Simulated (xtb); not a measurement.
xtb input:

```bash
xtb mol.xyz --gfn 2 --sp --chrg 0 --uhf 0
```
mol.xyz:
```
2

Ag    -0.00000000    -0.00000000    -1.29830898
Ag     0.00000000     0.00000000     1.29830898
```

Question: What final total energy does it print?

Answer: -7.82866 Eh (GFN2-xTB).
